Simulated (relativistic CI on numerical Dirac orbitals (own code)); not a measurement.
**Slater and spin-orbit integrals, Pu⁵²⁺**

Calculated at this level of theory: Dirac-Coulomb-Breit CI, KLI orbitals optimised for each configuration, model QED, unscaled Slater integrals (own radial code, finite nucleus).

Slater integrals F^k, G^k are unscaled and averaged over j, outside the closed core [Ar] 3d10; ζ comes from projecting the Hamiltonian with its Breit term on Σ l·s of the shell.

- 4s2 4p6 4d6: F^2(4d,4d) = 330120, F^4(4d,4d) = 224880, ζ(4d) = 204890 cm⁻¹; <r>(4d) = 0.3018, <r^2>(4d) = 0.1043 (bohr units).
- 4s2 4p6 4d5 4f: F^2(4d,4d) = 329940, F^4(4d,4d) = 224760, ζ(4d) = 204690, F^2(4d,4f) = 333860, F^4(4d,4f) = 216350, G^1(4d,4f) = 325320, G^3(4d,4f) = 229570, G^5(4d,4f) = 170290, ζ(4f) = 42946 cm⁻¹; <r>(4d) = 0.302, <r^2>(4d) = 0.1045, <r>(4f) = 0.2774, <r^2>(4f) = 0.08691 (bohr units).
- 4s2 4p5 4d7: ζ(4p) = 1.7308e+06, F^2(4d,4d) = 330050, F^4(4d,4d) = 224830, F^2(4p,4d) = 329920, G^1(4p,4d) = 406010, G^3(4p,4d) = 260380, ζ(4d) = 204350 cm⁻¹; <r>(4p) = 0.301, <r^2>(4p) = 0.103, <r>(4d) = 0.3019, <r^2>(4d) = 0.1044 (bohr units).

Q: Give the Racah parameters of the d shell in 4s2 4p6 4d6.

A: B = F²/49 − 5F⁴/441 = 4187 cm⁻¹ and C = 35F⁴/441 = 17848 cm⁻¹.

Averages of the first 10 configurations, taken without configuration mixing, which lowers the lowest level and can move excited configurations by several eV; other configurations of the list can lie among them:

```csv
Configuration,Parity,States,Average energy above the lowest level (eV)
4s2 4p6 4d6,even,210,107.7
4s2 4p6 4d5 4f,odd,3528,436.9
4s2 4p5 4d7,odd,720,512.8
4s2 4p4 4d8,even,675,922.4
4s 4p6 4d7,even,240,901.9
4s 4p6 4d6 4f,odd,5880,1228.0
4p6 4d8,even,45,1702.6
4s 4p5 4d8,odd,540,1304.9
4s2 4p6 4d5 5s,even,504,1016.1
4s2 4p6 4d5 5d,even,2520,1367.0
```

Time and hardware: the calculation behind this took 1.3 s of wall time on one thread (processor not recorded).
